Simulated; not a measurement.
All-electron atom: U2+ in [Rn] 5f3.5 6f0.5 (fractional occupations, a model configuration). All-electron calculation, scalar-relativistic Kohn-Sham, r2SCAN, spin-polarised, spherical densities, finite nucleus; open shells are filled with parallel spins first (spin-orbit coupling, left out, can overturn this in heavy ions); meta-GGA in the generalised Kohn-Sham scheme; Fermi nuclear charge, rms radius 5.8571 fm. Program: a radial shooting solver on a logarithmic mesh with Libxc functionals. Some entries of the table are withheld. Estimate them.

| orbital | occ. | eigenvalue (eV) | <r> (bohr) |
|---|---|---|---|
| 1s down | 1 | -116063.9 | 0.01366 |
| 1s up | 1 | -116063.9 | 0.01366 |
| 2s down | 1 | -21749.32 | 0.05732 |
| 2s up | 1 | -21749.30 | 0.05732 |
| 2p down | 3 | -18080.87 | 0.05340 |
| 2p up | 3 | -18080.87 | 0.05340 |
| 3s up | 1 | -5516.075 | 0.1478 |
| 3s down | 1 | -5515.653 | 0.1478 |
| 3p up | 3 | -4493.834 | 0.1520 |
| 3p down | 3 | -4493.397 | 0.1520 |
| 3d up | 5 | -3601.979 | 0.1384 |
| 3d down | 5 | -3601.653 | 0.1384 |
| 4s up | 1 | -1423.838 | 0.3201 |
| 4s down | 1 | -1423.629 | 0.3202 |
| 4p up | 3 | -1088.622 | 0.3445 |
| 4p down | 3 | -1088.481 | 0.3446 |
| 4d up | 5 | -748.6255 | 0.3578 |
| 4d down | 5 | -748.4572 | 0.3578 |
| 4f up | 7 | -388.9017 | 0.3548 |
| 4f down | 7 | -388.5473 | 0.3547 |
| 5s up | 1 | -327.7707 | 0.6701 |
| 5s down | 1 | -326.5196 | 0.6686 |
| 5p up | 3 | -224.8297 | 0.7536 |
| 5p down | 3 | -223.0141 | 0.7514 |
| 5d up | 5 | -114.9488 | 0.8867 |
| 5d down | 5 | -112.5412 | 0.8838 |
| 6s up | 1 | -63.7260 | 1.479 |
| 6s down | 1 | -61.4002 | 1.495 |
| 6p up | 3 | -38.7036 | 1.799 |
| 6p down | 3 | -36.9714 | 1.822 |
| 5f up | 3.5 | (1) | 1.454 |
| 7s up | 0 | -15.5190 | (2) |
| 6d up | 0 | (3) | 2.692 |
| 5f down | 0 | (4) | 1.477 |
| 6d down | 0 | (5) | 2.670 |
| 7s down | 0 | -13.6548 | (6) |
| 6f up | 0.5 | -5.3536 | 6.779 |

Answer. 
(1) 5f up eigenvalue (eV): -17.6328
(2) 7s up <r> (bohr): 3.553
(3) 6d up eigenvalue (eV): -15.3489
(4) 5f down eigenvalue (eV): -14.9830
(5) 6d down eigenvalue (eV): -13.7087
(6) 7s down <r> (bohr): 3.543

Timing: the run behind this took 0.3 s of wall time on one thread (processor not recorded).
